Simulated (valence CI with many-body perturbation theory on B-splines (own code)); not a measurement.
# Ds LXXIX: electric-dipole lines

Computed by relativistic CI+MBPT: four valence electrons over a frozen Dirac-Fock core [Ar] 3d10, radial functions for each j: 11 s, 11 p, 9 d, 7 f, 5 g, 2 h, 1 i, with the one-electron correlation potential Σ1, the two-electron term Σ2, the three-electron term Σ3, Breit, model QED; selected CI, second order for the rest (own B-spline code, finite nucleus).

No measured spectrum was set against this ion. As an estimate, large intervals hold to a few tenths of a per cent, small ones and those within an open d or f shell to about a per cent.

Lines 51 to 100 of 260 in falling wavelength, among levels below 2463.1 eV, chosen from the strongest by gf and those to the six lowest levels. Wavelengths and rates use the calculated energies. Electric multipoles are in the length gauge, E1 and E2 with the static RPA response of the core. Weak lines are less certain than strong ones. Lines between different terms over intervals too small for the method are left out, as are lines whose strength nearly cancels. The highest levels of a list are the least certain.

Levels are named by their leading jj configuration (3d3/2^4 stands for four electrons in 3d with j = 3/2), which in mixed levels can hold well under half, so a name can repeat and another be missing. Letters in brackets count levels of one name in rising energy.

| λ vac (nm) | Upper | Lower | A (s⁻¹) | S (a.u.) with core polarisation | S without |
| --- | --- | --- | --- | --- | --- |
| 5.361 | (4p1/2^2 4p3/2 4d3/2) J=3 | (4s 4p1/2 4p3/2 4d3/2) J=4 | 1.68e+11 | 8.91e-02 | 9.35e-02 |
| 5.296 | (4p1/2^2 4p3/2 4d3/2) J=2 | (4s 4p1/2 4p3/2 4d3/2) J=3 [a] | 1.12e+11 | 4.12e-02 | 4.32e-02 |
| 5.073 | (4p1/2^2 4p3/2^2) J=2 | (4s 4p1/2 4p3/2^2) J=2 [a] | 4.82e+10 | 1.55e-02 | 1.63e-02 |
| 4.956 | (4p1/2^2 4p3/2 4d3/2) J=1 | (4s 4p1/2 4p3/2 4d3/2) J=2 [a] | 1.09e+11 | 1.97e-02 | 2.06e-02 |
| 4.675 | (4s 4p1/2^2 4d3/2) J=1 | (4s 4p1/2^2 4p3/2) J=1 | 7.11e+10 | 1.07e-02 | 1.12e-02 |
| 4.654 | (4s 4p1/2 4p3/2 4d3/2) J=2 [a] | (4s 4p1/2 4p3/2^2) J=3 | 6.15e+10 | 1.53e-02 | 1.60e-02 |
| 4.547 | (4s 4p1/2^2 4d3/2) J=2 | (4s 4p1/2^2 4p3/2) J=1 | 1.54e+10 | 3.58e-03 | 3.74e-03 |
| 4.518 | (4s 4p1/2 4p3/2 4d3/2) J=2 [b] | (4s 4p1/2 4p3/2^2) J=2 [b] | 6.72e+10 | 1.53e-02 | 1.60e-02 |
| 4.458 | (4p1/2^2 4p3/2 4d3/2) J=2 | (4p1/2^2 4p3/2^2) J=2 | 7.50e+10 | 1.64e-02 | 1.71e-02 |
| 4.428 | (4s^2 4p1/2 4d3/2) J=2 | (4s^2 4p1/2 4p3/2) J=2 | 6.47e+10 | 1.39e-02 | 1.44e-02 |
| 4.323 | (4s^2 4p1/2 4d3/2) J=2 | (4s^2 4p1/2 4p3/2) J=1 | 4.15e+09 | 8.28e-04 | 8.58e-04 |
| 4.289 | (4s 4p1/2^2 4d3/2) J=1 | (4s 4p1/2^2 4p3/2) J=2 | 2.08e+10 | 2.43e-03 | 2.53e-03 |
| 4.181 | (4s 4p1/2^2 4d3/2) J=2 | (4s 4p1/2^2 4p3/2) J=2 | 7.51e+10 | 1.35e-02 | 1.41e-02 |
| 3.858 | (4s^2 4p1/2 4d3/2) J=1 | (4s^2 4p1/2 4p3/2) J=1 | 4.75e+10 | 4.04e-03 | 4.19e-03 |
| 3.510 | (4s 4p1/2^2 4f7/2) J=3 | (4s 4p1/2^2 4d5/2) J=2 | 6.41e+11 | 9.58e-02 | 9.91e-02 |
| 3.481 | (4s^2 4p1/2 4f7/2) J=3 | (4s^2 4p1/2 4d5/2) J=3 | 5.98e+10 | 8.72e-03 | 9.06e-03 |
| 3.473 | (4s^2 4p1/2 4f7/2) J=4 | (4s^2 4p1/2 4d5/2) J=3 | 6.51e+11 | 1.21e-01 | 1.25e-01 |
| 3.457 | (4s^2 4p1/2 4f7/2) J=3 | (4s^2 4p1/2 4d5/2) J=2 | 7.65e+11 | 1.09e-01 | 1.13e-01 |
| 3.440 | (4s 4p1/2^2 4f7/2) J=4 | (4s 4p1/2^2 4d5/2) J=3 | 5.90e+11 | 1.07e-01 | 1.10e-01 |
| 3.296 | (4s 4p1/2^2 4d5/2) J=3 | (4s^2 4p1/2 4d3/2) J=2 | 6.01e+08 | 7.44e-05 | 7.70e-05 |
| 3.177 | (4s 4p1/2^2 4d5/2) J=2 | (4s^2 4p1/2 4d3/2) J=2 | 1.90e+09 | 1.50e-04 | 1.57e-04 |
| 2.889 | (4s 4p1/2 4p3/2 4d5/2) J=1 [a] | (4s 4p1/2 4p3/2^2) J=1 [b] | 3.31e+11 | 1.18e-02 | 1.23e-02 |
| 2.841 | (4s 4p1/2 4p3/2 4d5/2) J=2 [b] | (4s 4p1/2 4p3/2^2) J=2 [b] | 7.09e+11 | 4.01e-02 | 4.17e-02 |
| 2.834 | (4s 4p1/2 4p3/2 4d5/2) J=2 [b] | (4s 4p1/2 4p3/2^2) J=1 [a] | 2.10e+11 | 1.18e-02 | 1.22e-02 |
| 2.795 | (4s^2 4d3/2 4d5/2) J=3 | (4s^2 4p3/2 4d3/2) J=3 | 5.52e+11 | 4.17e-02 | 4.32e-02 |
| 2.793 | (4s 4p1/2 4p3/2 4d5/2) J=1 [b] | (4s 4p1/2 4p3/2^2) J=1 [b] | 4.00e+11 | 1.29e-02 | 1.34e-02 |
| 2.775 | (4s 4p1/2 4p3/2 4d5/2) J=1 [b] | (4s 4p1/2 4p3/2^2) J=2 [b] | 3.12e+11 | 9.87e-03 | 1.03e-02 |
| 2.774 | (4s 4p1/2 4p3/2 4d5/2) J=3 [a] | (4s 4p1/2 4p3/2^2) J=3 | 1.28e+11 | 9.40e-03 | 9.75e-03 |
| 2.766 | (4s 4p1/2 4p3/2 4d5/2) J=1 [a] | (4s 4p1/2 4p3/2^2) J=0 | 6.97e+11 | 2.18e-02 | 2.27e-02 |
| 2.764 | (4s 4p1/2^2 4d5/2) J=2 | (4s 4p1/2^2 4p3/2) J=1 | 1.63e+12 | 8.47e-02 | 8.79e-02 |
| 2.751 | (4s^2 4p3/2 4d5/2) J=2 | (4s^2 4p3/2^2) J=2 | 1.38e+12 | 7.11e-02 | 7.39e-02 |
| 2.742 | (4s^2 4p1/2 4f5/2) J=2 | (4s^2 4p1/2 4d3/2) J=1 | 1.07e+12 | 5.43e-02 | 5.64e-02 |
| 2.732 | (4s^2 4p1/2 4d5/2) J=2 | (4s^2 4p1/2 4p3/2) J=2 | 2.65e+11 | 1.33e-02 | 1.39e-02 |
| 2.729 | (4s 4p1/2 4p3/2 4d5/2) J=3 [b] | (4s 4p1/2 4p3/2^2) J=3 | 1.31e+12 | 9.22e-02 | 9.58e-02 |
| 2.727 | (4s 4p1/2 4p3/2 4d5/2) J=2 [a] | (4s 4p1/2 4p3/2^2) J=2 [a] | 1.34e+12 | 6.73e-02 | 6.99e-02 |
| 2.727 | (4s 4p1/2 4p3/2 4d5/2) J=1 [c] | (4s 4p1/2 4p3/2^2) J=1 [b] | 4.39e+11 | 1.32e-02 | 1.37e-02 |
| 2.724 | (4s 4p1/2 4p3/2 4d5/2) J=0 | (4s 4p1/2 4p3/2^2) J=1 [b] | 1.94e+12 | 1.94e-02 | 2.01e-02 |
| 2.718 | (4s^2 4p1/2 4d5/2) J=3 | (4s^2 4p1/2 4p3/2) J=2 | 1.88e+12 | 1.31e-01 | 1.36e-01 |
| 2.713 | (4s 4p1/2 4p3/2 4d5/2) J=2 [c] | (4s 4p1/2 4p3/2^2) J=1 [b] | 3.79e+11 | 1.87e-02 | 1.94e-02 |
| 2.705 | (4s 4p1/2^2 4d5/2) J=3 | (4s 4p1/2^2 4p3/2) J=2 | 1.79e+12 | 1.23e-01 | 1.27e-01 |
| 2.703 | (4s 4p1/2 4p3/2 4d5/2) J=1 [c] | (4s 4p1/2 4p3/2^2) J=1 [a] | 1.76e+12 | 5.15e-02 | 5.36e-02 |
| 2.703 | (4s 4p1/2 4p3/2 4d5/2) J=4 [b] | (4s 4p1/2 4p3/2^2) J=3 | 1.11e+12 | 9.73e-02 | 1.01e-01 |
| 2.701 | (4s 4p1/2 4p3/2 4d5/2) J=0 | (4s 4p1/2 4p3/2^2) J=1 [a] | 7.26e+11 | 7.06e-03 | 7.35e-03 |
| 2.696 | (4s 4p1/2 4p3/2 4d5/2) J=2 [c] | (4s 4p1/2 4p3/2^2) J=2 [b] | 3.92e+11 | 1.90e-02 | 1.97e-02 |
| 2.693 | (4s^2 4p3/2 4d5/2) J=1 | (4s^2 4p3/2^2) J=0 | 2.19e+12 | 6.32e-02 | 6.57e-02 |
| 2.692 | (4s^2 4p1/2 4d5/2) J=2 | (4s^2 4p1/2 4p3/2) J=1 | 2.00e+12 | 9.65e-02 | 1.00e-01 |
| 2.691 | (4s 4p1/2 4p3/2 4d5/2) J=2 [b] | (4s 4p1/2 4p3/2^2) J=3 | 4.02e+11 | 1.93e-02 | 2.01e-02 |
| 2.690 | (4s 4p1/2 4p3/2 4d5/2) J=2 [c] | (4s 4p1/2 4p3/2^2) J=1 [a] | 1.24e+12 | 5.95e-02 | 6.18e-02 |
| 2.686 | (4s 4p1/2 4p3/2 4d5/2) J=2 [d] | (4s 4p1/2 4p3/2^2) J=1 [b] | 2.27e+12 | 1.09e-01 | 1.13e-01 |
| 2.686 | (4s 4p1/2 4p3/2 4d5/2) J=3 [d] | (4s 4p1/2 4p3/2^2) J=2 [b] | 3.07e+12 | 2.05e-01 | 2.13e-01 |

Timing: the calculation behind this needed 3 min of wall time on one thread of Arm Neoverse V2. The host was shared, so the time is rough.
